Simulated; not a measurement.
`S[SiH2]C1=CC1` + `OCO` → `OCO[SiH2]S` + `C1=CC1`  (ligand exchange at the Si–C bond)

Isolated molecules relaxed with PBE0-D4/def2-TZVP; ΔE leaves out vibrations. CBS: MP2 limit from def2 TZ/QZ plus the TZ coupled-cluster correction, frozen cores. This one scheme is used for every species. One conformer a species, not always the lowest.

```json
{"level": "CCSD(T)/def2-TZVPP", "ΔE (kJ/mol)": "-69.1"}
{"level": "HF/CBS(def2)", "ΔE (kJ/mol)": "-77.2"}
```

What does CCSD(T)/CBS give? (Best estimate.)

The program gave: -68.6 kJ/mol. The listed levels differ from it by -0.5, -8.6 kJ/mol.

Largest T1 diagnostic among the species: 0.012.

From PBE to PBE0 (25 % exact exchange), in def2-TZVPP and without D4, ΔE moves by −3.7 kJ/mol. In def2-TZVPP, CCSD(T) changes the Hartree–Fock value by +7.4 kJ/mol (the triples alone add +1.5 kJ/mol) and MP2 changes it by +8.6 kJ/mol.

CCSD(T)/CBS has its own doubt, a few kJ/mol and more with outer-core shells, so smaller differences from it don't rank the levels.

Wall-clock times of runs on species here (7 to 11 atoms): PBE0-D4/def2-TZVPP single point (4 runs), 0.3 to 3 s each; CCSD(T)/def2-TZVPP single point (4 runs), 1.8 s to 2.7 min each. They ran on 2 to 4 threads of various AMD EPYC and Arm Neoverse processors. The hosts were shared, and the program was a development build.
